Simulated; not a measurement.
Relaxation of a periodic cell of 27 atoms, H$_{16}$SO$_{10}$ (contents 8 H2O + 1 SO2, density as packed 1.00 g/cm³ with natural masses), to a largest force component of 0.3 eV/Å in at most 15 steps.

Method: DFT PBEsol, scalar-relativistic, plane waves, PAW. Settings: accuracy low, cutoff 420 eV, k mesh 1x1x1, fermi-dirac smearing 0.05 eV, no spin polarisation.

```xyz
27
Lattice="7.0163 0.0000 0.0000 0.0000 7.0163 0.0000 0.0000 0.0000 7.0163" Properties=species:S:1:pos:R:3:forces:R:3
O 2.675 4.027 -0.048 0.01 1.00 -0.03
H 3.572 4.071 0.315 0.10 -0.05 -0.25
H 2.113 3.909 0.732 -0.31 -0.16 0.04
O 5.656 6.726 0.275 -0.30 -0.16 0.50
H 6.589 6.565 0.477 0.26 -0.26 -0.36
H 5.315 7.158 1.072 -0.16 0.19 0.06
O 2.350 6.533 2.463 -0.05 0.07 0.12
H 3.142 5.986 2.569 0.05 -0.06 0.16
H 2.216 6.569 1.504 -0.01 -0.02 -0.35
O 1.687 7.039 5.479 -0.01 0.21 0.00
H 2.556 6.953 5.897 0.18 0.06 0.09
H 1.623 6.261 4.906 0.14 -0.16 0.04
O 4.229 1.923 6.455 -0.14 -0.20 0.19
H 4.413 1.897 5.505 0.18 0.07 -0.08
H 4.863 2.570 6.799 0.34 -0.05 -0.31
O 0.671 3.187 5.077 0.16 -0.39 0.30
H 1.508 2.710 5.176 0.20 -0.23 0.23
H 0.833 3.795 4.341 -0.18 0.08 0.08
O 6.344 5.364 5.211 -0.12 -0.10 -0.37
H 5.394 5.540 5.153 -0.08 0.11 0.10
H 6.725 5.896 4.497 -0.10 0.22 -0.06
O 3.965 3.524 2.658 0.03 0.05 0.35
H 3.961 4.272 2.042 0.14 0.03 -0.09
H 3.916 2.747 2.082 -0.14 -0.19 -0.14
S 0.406 1.761 1.891 0.28 1.11 -0.50
O 1.203 1.737 0.648 -0.66 0.08 1.54
O 0.183 3.039 2.595 0.22 -1.24 -1.25
```

Task: Where does it end, and by what steps?

Result: It did not converge within its limit. Limits of this set-up: coarse k mesh, low accuracy level. After 14 steps the energy has fallen by 4.077 eV; H6 moved furthest, 1.32 Å.

```csv
step,energy less start (eV),largest force component (eV/Å),accepted
0,0.0000,1.541,yes
1,-0.4621,1.398,yes
2,-0.7966,2.335,yes
3,-1.2710,2.568,yes
4,-1.7742,2.341,yes
5,-2.2079,1.291,yes
6,-2.5365,1.335,yes
7,-2.8259,0.704,yes
8,-3.0504,0.885,yes
9,-3.1951,1.828,yes
10,-3.3766,1.532,yes
11,-3.6164,1.033,yes
12,-3.7829,1.221,yes
13,-3.9040,1.738,yes
14,-4.0772,1.169,yes
```

```xyz
27
Lattice="7.0163 0.0000 0.0000 0.0000 7.0163 0.0000 0.0000 0.0000 7.0163" Properties=species:S:1:pos:R:3
O 2.703 4.614 -0.098
H 3.485 4.026 -0.237
H 1.933 4.025 -0.296
O 5.634 6.701 -0.027
H 6.533 6.902 0.290
H 5.221 7.585 -0.178
O 2.350 6.201 2.145
H 2.431 5.624 2.926
H 2.489 5.572 1.375
O 1.517 7.449 5.485
H 2.183 6.957 6.004
H 0.921 6.733 5.130
O 4.791 2.452 6.335
H 4.489 2.416 5.406
H 5.750 2.721 6.250
O 0.469 3.040 6.015
H 0.868 2.186 5.709
H 0.349 3.601 5.218
O 6.703 5.530 4.803
H 6.124 5.897 5.533
H 6.219 5.705 3.975
O 3.886 3.492 2.927
H 4.500 3.865 2.240
H 3.311 2.923 2.358
S 0.858 1.412 1.977
O 2.031 2.021 1.329
O 0.362 2.109 3.177
```

Run time: 47 s on 1 thread of Intel(R) Xeon(R) Processor @ 2.70GHz, with other jobs on the host, peak memory 0.41 GiB.
